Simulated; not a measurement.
The numbers below are computed, except where a source is named.
Rf II, 103 electrons, occupied as [Rn] 5f14 6d1 7s2 (the NIST ground configuration).

Level of theory: scalar-relativistic Kohn-Sham, LDA (Slater exchange, VWN5 correlation), spin-unpolarised, spherical densities, finite nucleus; Fermi nuclear charge, rms radius 5.95 fm (estimated from 0.836 A^(1/3) + 0.57 fm); hard spherical wall at 6 bohr (a radial shooting solver on a logarithmic mesh with Libxc functionals).

Energy parts (hartree):
part                       energy
total                 -38442.4705
kinetic                48060.4266
electron-nucleus      -99930.4489
Hartree                14001.9714
exchange-correlation    -574.4196

Orbitals (lengths in bohr, moments of r in powers of bohr):
| orbital | occ. | eigenvalue (hartree) | <r^2> | <1/r> |
|---|---|---|---|---|
| 1s | 2 | -5789.497 | 0.0001814 | 156.1 |
| 2s | 2 | -1137.965 | 0.002663 | 36.89 |
| 2p | 6 | -897.2318 | 0.002578 | 28.35 |
| 3s | 2 | -298.4034 | 0.01715 | 13.39 |
| 3p | 6 | -233.3512 | 0.01950 | 11.04 |
| 3d | 10 | -187.3220 | 0.01646 | 10.07 |
| 4s | 2 | -81.48912 | 0.07727 | 5.873 |
| 4p | 6 | -60.35567 | 0.09399 | 4.961 |
| 4d | 10 | -42.82470 | 0.1014 | 4.465 |
| 4f | 14 | -25.54713 | 0.09410 | 4.123 |
| 5s | 2 | -19.53516 | 0.3081 | 2.749 |
| 5p | 6 | -12.64464 | 0.4035 | 2.306 |
| 5d | 10 | -6.51051 | 0.5375 | 1.945 |
| 6s | 2 | -3.13118 | 1.453 | 1.173 |
| 6p | 6 | -1.51912 | 2.385 | 0.8912 |
| 5f | 14 | -0.93161 | 1.067 | 1.407 |
| 7s | 2 | -0.44171 | 9.071 | 0.4307 |
| 6d | 1 | -0.33089 | 6.290 | 0.5360 |
| 7p | 0 | -0.16440 | 12.65 | 0.3581 |
| 6f | 0 | 0.20130 | 14.34 | 0.3115 |
| 7d | 0 | 0.21412 | 14.65 | 0.3817 |

The highest occupied level is 6d at -9.004 eV. The density falls to 0.001 e/bohr^3 at r = 4.45 bohr. The pressure on the wall is 2.51 GPa. The electron density at the nucleus is 1.941e+07 e/bohr^3 (large components only). Summed over all electrons, <r^2> = 68.38 bohr^2, which gives a Langevin (diamagnetic) susceptibility term of -54.2 x 10^-6 cm^3/mol.

Run time: the run behind this needed 0.17 s of wall time on one thread (processor not recorded).
